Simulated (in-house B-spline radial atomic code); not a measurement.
Whole-atom quantities along the 19-electron series, configuration [Ar] 3d1. Breit and QED terms are first order and not part of the total energy; the density at the nucleus is averaged over the nuclear charge. Computed with a B-spline radial code for spherical atoms: Dirac-Hartree-Fock, average of the configuration, finite nuclei.

For ions that NIST doesn't list, the configuration is carried over from the isoelectronic series.

| ion | Z | E/Z² (Eh) | Σ<r²> (bohr²) | n(0)/Z³ (bohr⁻³) | Lamb diamagnetic shielding (ppm) | repulsion over attraction | Breit energy (eV) | vacuum polarisation (eV) | Dirac less non-relativistic energy (Eh) |
| --- | --- | --- | --- | --- | --- | --- | --- | --- | --- |
| Cf79+ | 98 | -2.6282 | 0.19423 | 9.3619 | 11063.3 | 0.033989 | 1058.12 | -315.61 | -3086.33 |
| Es80+ | 99 | -2.6395 | 0.18901 | 9.8676 | 11274.3 | 0.033514 | 1097.39 | -336.25 | -3242.31 |
| Fm81+ | 100 | -2.651 | 0.18396 | 10.373 | 11490.4 | 0.033045 | 1137.89 | -358.15 | -3405.05 |
| Md82+ | 101 | -2.6628 | 0.17908 | 10.947 | 11712.7 | 0.03258 | 1179.72 | -381.69 | -3575.35 |
| No83+ | 102 | ? | ? | ? | ? | ? | ? | ? | ? |
| Lr84+ | 103 | -2.6871 | 0.16976 | 12.153 | 12175.2 | 0.031665 | 1267.46 | -433.5 | -3938.76 |
| Rf85+ | 104 | -2.6997 | 0.16531 | 12.849 | 12416.8 | 0.031213 | 1313.53 | -462.27 | -4133.05 |
| Db86+ | 105 | -2.7125 | 0.16101 | 13.594 | 12665.5 | 0.030765 | 1361.14 | -493.09 | -4336.11 |
| Sg87+ | 106 | -2.7257 | 0.15683 | 14.393 | 12921.9 | 0.030321 | 1410.34 | -526.1 | -4548.35 |
| Bh88+ | 107 | -2.7392 | 0.15278 | 15.248 | 13186.3 | 0.02988 | 1461.21 | -561.5 | -4770.2 |
| Hs89+ | 108 | -2.753 | 0.14884 | 16.196 | 13459.7 | 0.029441 | 1513.85 | -599.63 | -5002.39 |
| Mt90+ | 109 | ? | ? | ? | ? | ? | ? | ? | ? |
| Ds91+ | 110 | -2.7815 | 0.14132 | 18.051 | 14030.5 | 0.02858 | 1624.4 | -683.05 | -5496.69 |
| Rg92+ | 111 | -2.7964 | 0.13772 | 19.192 | 14332.3 | 0.028151 | 1682.74 | -730.09 | -5761.91 |
| Cn93+ | 112 | -2.8116 | 0.13422 | 20.361 | 14644 | 0.027725 | 1743.11 | -780.3 | -6038.78 |
| Fl95+ | 114 | -2.8434 | 0.12752 | 22.985 | 15302.6 | 0.02688 | 1870.57 | -892.52 | -6631.61 |
| Mc96+ | 115 | -2.86 | 0.1243 | 24.509 | 15651.9 | 0.026459 | 1937.98 | -955.6 | -6949.48 |
| Lv97+ | 116 | ? | ? | ? | ? | ? | ? | ? | ? |
| Ts98+ | 117 | -2.8946 | 0.11813 | 27.812 | 16391.3 | 0.025624 | 2080.51 | -1096.17 | -7629.63 |
| Og99+ | 118 | -2.9127 | 0.11516 | 29.69 | 16784.7 | 0.025208 | 2156.05 | -1175.13 | -7994.36 |

**Question.** Fill in the row of No83+.

**Answer.** E/Z² (Eh): -2.6749; Σ<r²> (bohr²): 0.17434; n(0)/Z³ (bohr⁻³): 11.56; Lamb diamagnetic shielding (ppm): 11941.2; repulsion over attraction: 0.032119; Breit energy (eV): 1222.92; vacuum polarisation (eV): -406.86; Dirac less non-relativistic energy (Eh): -3753.3.

**Question.** Fill in the row of Mt90+.

**Answer.** E/Z² (Eh): -2.767; Σ<r²> (bohr²): 0.14503; n(0)/Z³ (bohr⁻³): 17.069; Lamb diamagnetic shielding (ppm): 13740.1; repulsion over attraction: 0.02901; Breit energy (eV): 1568.15; vacuum polarisation (eV): -639.75; Dirac less non-relativistic energy (Eh): -5243.86.

**Question.** Fill in the row of Lv97+.

**Answer.** E/Z² (Eh): -2.877; Σ<r²> (bohr²): 0.12117; n(0)/Z³ (bohr⁻³): 26.072; Lamb diamagnetic shielding (ppm): 16013.8; repulsion over attraction: 0.026041; Breit energy (eV): 2007.85; vacuum polarisation (eV): -1023.03; Dirac less non-relativistic energy (Eh): -7281.45.

**Question.** With what power of Z does the column «Breit energy (eV)» change over this range?

**Answer.** A fit of the logarithm of its size against log Z from Z = 98 to 118 has slope 3.83.

Timing: 40 timed runs behind this needed 0.03 to 0.88 s of wall time each (median 0.2 s), on one thread (processor not recorded).
